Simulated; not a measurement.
Reaction (substitution at a C–Ge bond): `O[C](F)(F)[GeH3]` + NH₃ → `NC(O)(F)F` + GeH₄

Calculated with an electronic-structure code (gas phase, PBE0-D4/def2-TZVP geometries, no zero-point term in ΔE). CCSD(T)/CBS is the MP2 limit (def2-TZVPP, def2-QZVPP) plus CCSD(T) − MP2 in def2-TZVPP, frozen cores. This one scheme is used for every species. DFT in def2-TZVPP. For Ge outer-core shells are correlated without core-valence functions, which leaves a few kJ/mol of doubt a bond. Scalar relativity is left out up to krypton. One conformer a species, not always the lowest.

`O[C](F)(F)[GeH3]`:

Z-matrix (Å, degrees):
```
C
F 1 1.346
F 1 1.370 2 106.5
O 1 1.364 2 105.7 3 -116.4
Ge 1 2.010 2 110.3 3 118.0
H 4 0.963 1 108.9 2 176.4
H 5 1.531 1 109.3 2 -66.4
H 5 1.537 1 106.6 2 173.9
H 5 1.532 1 108.1 2 55.3
```

NH₃:

Cartesian coordinates in Å:
```
N -0.025 -0.207 0.190
H 0.537 0.559 0.541
H 0.413 -0.530 -0.664
H -0.926 0.178 -0.066
```

`NC(O)(F)F`:

Z-matrix (Å, degrees):
```
C
O 1 1.366
F 1 1.357 2 109.2
N 1 1.402 2 113.6 3 122.2
F 1 1.357 2 109.2 3 -115.7
H 2 0.965 1 108.7 3 58.0
H 4 1.011 1 110.1 2 60.2
H 4 1.011 1 110.1 2 -60.7
```

GeH₄:

Cartesian coordinates in Å:
```
Ge 0.000 0.000 0.000
H 1.045 0.291 -1.085
H -0.671 1.311 0.429
H 0.686 -0.644 1.212
H -1.061 -0.959 -0.556
```

```
             level  ΔE (kJ/mol)
            PBE-D4        -20.5
           ωB97M-V        -29.9
            r2SCAN        -29.2
SCS-MP2/def2-TZVPP        -27.7
```

(1) What does CCSD(T)/CBS give? (An estimate is asked.)

Largest T1 diagnostic among the species: 0.012.

## Answers

(1) The calculation gave: -22.3 kJ/mol. The listed levels differ from it by 1.8, -7.6, -6.9, -5.4 kJ/mol.

In def2-TZVPP, CCSD(T) changes the Hartree–Fock value by +22.1 kJ/mol (the triples alone add +2.7 kJ/mol) and MP2 changes it by +24.7 kJ/mol. From PBE to PBE0 (25 % exact exchange), in def2-TZVPP and without D4, ΔE moves by −9.8 kJ/mol.

CCSD(T)/CBS has its own doubt, a few kJ/mol and more with outer-core shells, so smaller differences from it don't rank the levels.

Wall times of runs on species here (4 to 9 atoms): PBE-D4/def2-TZVPP single point (4 runs), 0.8 to 2.7 s each on 2 to 4 threads; B97M-V/def2-TZVPP single point (3 runs), 1.2 to 8.5 s each on 2 threads; wB97M-V/def2-TZVPP single point (4 runs), 1.9 to 11 s each on 2 to 4 threads; PBE0-D4/def2-TZVP vibrational analysis (3 runs), 7.5 s to 1.8 min each on 2 threads; MP2/def2-QZVPP single point (2 runs), 20 to 21 s each on 2 to 4 threads; CCSD(T)/def2-TZVPP single point (4 runs), 1.6 s to 3.6 min each on 2 to 4 threads. They ran on AMD EPYC 7R13 or Arm Neoverse V1 (where recorded). Some hosts were shared with other jobs. The program was a development build.
